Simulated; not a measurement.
Calculated with an electronic-structure code (gas phase, PBE0-D4/def2-TZVP geometries, no zero-point term in ΔE). CCSD(T)/CBS adds triple-zeta CCSD(T) − MP2 to the extrapolated MP2 energy (def2 sets, frozen cores). Functionals use def2-TZVPP. For Br outer-core shells are correlated without core-valence functions, which leaves a few kJ/mol of doubt a bond. Scalar relativity is left out up to krypton. One conformer a species, not always the lowest.

Consider the redistribution: `[NH2][Al]([F])[SiH3]` + `C=C(Br)N[SiH3]` → `[NH2][Al]([F])[NH][SiH3]` + `C=C([SiH3])Br`.

```csv
species,ωB97X-V energy (Eh)
`[NH2][Al]([F])[SiH3]`,-689.58952
`C=C(Br)N[SiH3]`,-2997.95671
`[NH2][Al]([F])[NH][SiH3]`,-745.02021
`C=C([SiH3])Br`,-2942.57213
```

(1) Work out ΔE.

Largest T1 diagnostic among the species: 0.013.

Answers

(1) ΔE = (-745.02021) + (-2942.57213) − (-689.58952) − (-2997.95671) = -0.04611 Eh = -121.1 kJ/mol. CCSD(T)/CBS gives -134.2 kJ/mol.

From PBE to PBE0 (25 % exact exchange), in def2-TZVPP and without D4, ΔE moves by −9.4 kJ/mol. In def2-TZVPP, CCSD(T) changes the Hartree–Fock value by +13.5 kJ/mol (the triples alone add +2.8 kJ/mol) and MP2 changes it by +6.4 kJ/mol.

Wall-clock times of runs on species here (9 to 11 atoms): PBE0-D4/def2-TZVPP single point (4 runs), 2.6 to 4.9 s each on 2 to 4 threads; PBE0-D4/def2-TZVP vibrational analysis, 2.1 min on 2 threads. They ran on Arm Neoverse V1 or Arm Neoverse V2. The hosts were shared, so the times are rough. The program was a development build.
